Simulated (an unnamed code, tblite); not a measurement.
Species of one formula, C2H3ClCuN (singlet), each relaxed with B3LYP-D4/def2-SVP in the unnamed code.

The xTB rows come from tblite. Correlated methods freeze 17 core orbitals.

A: At CCSD(T)/def2-SVP, MP2/def2-TZVP, B2PLYP/def2-TZVP the test of the restricted singlet for broken spin symmetry was undecided. B: At MP2/def2-TZVP, B2PLYP/def2-TZVP the test of the restricted singlet for broken spin symmetry was undecided.

Other spin states weren't relaxed.

A: Cu(NCMe)Cl (C2H3ClCuN)

B: Cu(CNMe)Cl (C2H3ClCuN)

Estimate which lies lowest at each level, and how far above it the others are (eV).


```csv
level,A,B
GFN1-xTB,0.00,0.97
GFN2-xTB,0.00,0.46
HF/STO-3G,0.00,2.01
HF/def2-SVP,0.00,0.73
HF/def2-TZVP,0.00,0.75
PBE-D4/def2-SVP,0.00,0.45
PBE-D4/def2-TZVP,0.00,0.50
revPBE-D4/def2-TZVP,0.00,0.50
r2SCAN-D4/def2-TZVP,0.00,0.51
PBE0-D4/def2-SVP,0.00,0.52
PBE0-D4/def2-TZVP,0.00,0.55
ωB97X-V/def2-TZVP,0.00,0.55
B2PLYP/def2-TZVP,0.00,0.56
MP2/def2-SVP,0.00,0.62
MP2/def2-TZVP,0.00,0.57
CCSD/def2-SVP,0.00,0.67
CCSD(T)/def2-SVP,0.00,0.60
```
Point groups (tolerance 0.1 Å): A C3v, B C3v.
